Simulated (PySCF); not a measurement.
C$_{4}$H$_{10}$Sb (SMILES C[CH2][Sb][CH2]C), doublet, at a GFN2-xTB geometry (the spin is typed, not shown lowest) (all electrons, no relativity); BLYP/3-21G run with PySCF.

A correct input:

Here is a job for PySCF.
```python
from pyscf import gto, scf, dft

mol = gto.M(
    atom='''
Sb    0.697952    0.220991    0.173244
C    -0.977078   -0.603237    1.351414
C    -1.098396   -2.105552    1.203281
H    -1.889142   -0.111721    1.017637
H    -0.810807   -0.337584    2.393541
H    -0.199554   -2.603068    1.563473
H    -1.247098   -2.383392    0.161315
H    -1.946759   -2.481089    1.775917
C    -0.456196    0.149423   -1.707177
C    -1.425818    1.306315   -1.829834
H    -0.988853   -0.799533   -1.732004
H     0.253810    0.161224   -2.531797
H    -0.894683    2.256602   -1.835081
H    -2.129724    1.314196   -0.999500
H    -1.997810    1.232128   -2.755026
''',
    basis='3-21g',
    charge=0,
    spin=1,
    verbose=4,
)

mf = dft.UKS(mol)
mf.xc = 'blyp'
mf.kernel()
mf.analyze()
```

It converges to -6445.72983 Eh.

Edit:
```diff
 mf = dft.UKS(mol)
-mf.xc = 'blyp'
+mf.xc = 'bylp'
 mf.kernel()
```

Problem. Predict the outcome of the edited job.

Solution. The functional is misspelt as bylp. The program stops before any SCF cycle: `KeyError: "LibXCFunctional: name 'BYLP' not found."`.

Edit:
```diff
     charge=0,
-    spin=1,
 )
```

Problem. Predict the outcome of the edited job.

Solution. spin was left out for an open shell. The program stops before any SCF cycle: `RuntimeError: Electron number 85 and spin 0 are not consistent`.

Edit:
```diff
 mf.xc = 'blyp'
+mf.max_cycle = 2
 mf.kernel()
```

Problem. What does the program do after this edit?

Solution. max_cycle is too small for the SCF. The run doesn't converge: `SCF not converged.`.
